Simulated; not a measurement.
Po4+, configuration [Hg] (the NIST ground configuration). Calculated with a radial shooting solver on a logarithmic mesh with Libxc functionals: Dirac Kohn-Sham, LDA (Slater exchange, Perdew-Zunger correlation), spin-unpolarised, spherical densities, finite nucleus; Fermi nuclear charge, rms radius 5.5628 fm.

Spin-orbit splittings of the eigenvalues, e(l+1/2) - e(l-1/2), with zeta = 2 splitting/(2l+1) and mean radii in bohr:

| shell | occ. | splitting (eV) | zeta (eV) | <r> j=l-1/2 | <r> j=l+1/2 |
|---|---|---|---|---|---|
| 2p | 6 | 2454 | 1636 | 0.05293 | 0.06210 |
| 3p | 6 | 551.1 | 367.4 | 0.1588 | 0.1755 |
| 3d | 10 | 116.5 | 46.60 | 0.1521 | 0.1572 |
| 4p | 6 | 137.0 | 91.33 | 0.3705 | 0.4056 |
| 4d | 10 | 25.57 | 10.23 | 0.4081 | 0.4192 |
| 4f | 14 | 5.986 | 1.710 | 0.4260 | 0.4320 |
| 5p | 6 | 27.47 | 18.31 | 0.8575 | 0.9448 |
| 5d | 10 | 3.551 | 1.421 | 1.137 | 1.173 |

Time and hardware: the calculation behind this took 0.12 s of wall time on one thread (processor not recorded).
